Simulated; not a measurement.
Values are calculated unless marked as measured or tabulated.
Q: Coulomb parameter of the 4f shell of the dysprosium ion Dy+ in the model configuration [Xe] 4f9.5 6s1.5, as a second difference U = [E(n + 0.25) + E(n - 0.25) - 2 E(n)] / (0.25)^2 with all orbitals relaxed. "Bare": the charge of the atom changes with n. "Screened": the 6s shell takes up the change at fixed total charge, which measures U(4f,4f) + U(6s,6s) - 2 U(4f,6s). Code: a radial shooting solver on a logarithmic mesh with Libxc functionals. Model: scalar-relativistic Kohn-Sham, r2SCAN, spin-unpolarised, spherical densities, finite nucleus; meta-GGA in the generalised Kohn-Sham scheme; Fermi nuclear charge, rms radius 5.2218 fm. Estimate both.

A: U(bare) = 15.824 eV, U(screened by 6s) = 6.836 eV, against the Slater integral F0(4f,4f) = 30.563 eV with frozen orbitals.

Time and hardware: 5 timed runs behind this needed 0.12 to 0.13 s of wall time each (median 0.13 s), on one thread (processor not recorded).
